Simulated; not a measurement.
Calculated with an electronic-structure code (gas phase, PBE0-D4/def2-TZVP geometries, no zero-point term in ΔE). CCSD(T)/CBS adds triple-zeta CCSD(T) − MP2 to the extrapolated MP2 energy (def2 sets, frozen cores). For Se outer-core shells are correlated without core-valence functions, which leaves a few kJ/mol of doubt a bond. Scalar relativity is left out up to krypton. Each species was taken in one conformer, which may not be the lowest.

Reaction (formal exchange of groups at a B–N bond): `NB[SeH]` + `FCC(F)F` → `FB[SeH]` + `NCC(F)F`

`NB[SeH]`:

```xyz
7

N     0.697    0.572    0.818
B    -0.169   -0.242    0.098
Se   -0.458    0.071   -1.811
H     0.862    0.432    1.799
H     1.212    1.342    0.427
H    -0.742   -1.137    0.640
H    -1.403   -1.037   -1.970
```

`FCC(F)F`:

Cartesian coordinates in Å:
```
F 0.403 -1.674 -0.437
C -0.109 -0.418 -0.641
C 0.145 0.428 0.582
F -0.593 -0.017 1.624
F -0.243 1.698 0.308
H -1.186 -0.488 -0.818
H 0.385 0.035 -1.505
H 1.197 0.435 0.887
```

`FB[SeH]`:

Cartesian coordinates in Å:
```
F -1.795 -0.305 -0.253
B -0.516 0.015 -0.305
Se 0.588 -0.404 1.227
H -0.076 0.546 -1.280
H 1.800 0.148 0.612
```

`NCC(F)F`:

```xyz
10

N     0.680   -1.273    0.253
C    -0.392   -0.331    0.461
C    -0.291    0.948   -0.338
F     0.870    1.596   -0.043
F    -0.258    0.670   -1.670
H     0.729   -1.544   -0.722
H     1.570   -0.853    0.491
H    -0.441   -0.057    1.518
H    -1.348   -0.801    0.210
H    -1.118    1.644   -0.160
```

```csv
level,ΔE (kJ/mol)
SCS-MP2/def2-TZVPP,-37.1
CCSD(T)/def2-TZVPP,-37.4
```

Question: What does CCSD(T)/CBS give? (An estimate is asked.)

Answer: the program gave: -37.3 kJ/mol. The listed levels differ from it by 0.2, -0.1 kJ/mol.

Largest T1 diagnostic among the species: 0.012.

In def2-TZVPP, CCSD(T) changes the Hartree–Fock value by −4.6 kJ/mol (the triples alone add −0.6 kJ/mol) and MP2 changes it by −6.5 kJ/mol.

CCSD(T)/CBS has its own doubt, a few kJ/mol and more with outer-core shells, so smaller differences from it don't rank the levels.

Wall-clock times of runs on species here (5 to 10 atoms): PBE0-D4/def2-TZVPP single point (4 runs), 1.6 to 2.6 s each on 2 to 4 threads; PBE0-D4/def2-TZVP relaxation (4 runs), 11 to 16 s each on 2 to 4 threads; CCSD(T)/def2-TZVPP single point (4 runs), 20 s to 1.9 min each on 2 to 4 threads; PBE0-D4/def2-TZVP vibrational analysis (3 runs), 41 to 86 s each on 2 threads. The processor was Arm Neoverse V1 (where recorded). Some hosts were shared, so the times are rough. The program was a development build.
